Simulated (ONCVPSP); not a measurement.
## Scattering properties, ONCV potential for Cl (Z = 17)

Cl (Z = 17), optimised norm-conserving Vanderbilt (ONCV), made with ONCVPSP 4.0.1 (PBEsol, scalar-relativistic). Core [Ne], reference 3s2 3p5. Waves: 3s: rc 1.25 bohr, ncon 4, nbas 8, qcut 6.7 1/bohr, 2 projectors, debl 3 Ha; 3p: rc 1.45 bohr, ncon 4, nbas 9, qcut 5 1/bohr, 2 projectors, debl 0.5 Ha; d scattering state at 0.02 Ha: rc 1.25 bohr, ncon 4, nbas 9, qcut 9.1 1/bohr, 2 projectors, debl 0.7 Ha. Local part: polynomial inside 0.85 bohr (lpopt 5, dvloc0 2 Ha). Core correction: Teter function fitted to the true core (icmod 2), fcfact 0.15.

The phase is arctan(r·R′/R) of the radial function R(r), unwrapped; energies in Ha, scanned from -2 to 5 Ha. A pole is an energy at which the radial function vanishes at the test radius. The pseudo phase is shifted by a multiple of π to meet the all-electron one at the reference energy, and phase errors are pseudo minus all-electron; the curves can meet again beyond the range given. Levels narrower than the energy grid can be missing from the lists of poles.

```json
{"channel": "s", "radius (bohr)": "1.27", "reference energy (Ha)": "-0.76", "poles, all-electron": "3.89", "poles, pseudo": "3.82, 4.82", "unbroken range about the reference energy with phases within 0.05 rad": "below 4.5", "phase error 1 Ha above the reference energy (rad)": "-0.000"}
{"channel": "p", "radius (bohr)": "1.47", "reference energy (Ha)": "-0.31", "poles, all-electron": "2.42", "poles, pseudo": "2.40", "unbroken range about the reference energy with phases within 0.05 rad": "below 4.8", "phase error 1 Ha above the reference energy (rad)": "-0.000"}
{"channel": "d", "radius (bohr)": "1.27", "reference energy (Ha)": "0.02", "poles, all-electron": "3.91", "poles, pseudo": "3.91", "unbroken range about the reference energy with phases within 0.05 rad": "the whole range", "phase error 1 Ha above the reference energy (rad)": "+0.000"}
```

Note: no bound ghost flagged; GHOST(+) flagged for s at 125.5 eV.

Phases in the d channel:

```csv
E (Ha),all-electron,pseudo
-1.98,0.975,0.975
-1.80,0.939,0.939
-1.62,0.897,0.897
-1.44,0.848,0.848
-1.26,0.790,0.790
-1.08,0.722,0.722
-0.90,0.642,0.642
-0.72,0.546,0.546
-0.54,0.431,0.431
-0.36,0.296,0.296
-0.18,0.141,0.141
0.00,-0.032,-0.032
0.18,-0.213,-0.213
0.36,-0.392,-0.392
0.54,-0.558,-0.558
0.72,-0.707,-0.707
0.90,-0.834,-0.834
1.08,-0.942,-0.942
1.26,-1.032,-1.032
1.44,-1.109,-1.109
1.62,-1.174,-1.174
1.80,-1.230,-1.230
1.98,-1.278,-1.278
2.16,-1.319,-1.320
2.34,-1.357,-1.357
2.52,-1.390,-1.390
2.70,-1.419,-1.419
2.88,-1.447,-1.447
3.06,-1.472,-1.472
3.24,-1.495,-1.495
3.42,-1.516,-1.517
3.60,-1.537,-1.537
3.78,-1.557,-1.557
3.96,-1.576,-1.576
4.14,-1.594,-1.595
4.32,-1.612,-1.613
4.50,-1.631,-1.631
4.68,-1.649,-1.650
4.86,-1.667,-1.668
```

The ONCVPSP run behind this took 5.9 s of wall time on one thread (processor not recorded).
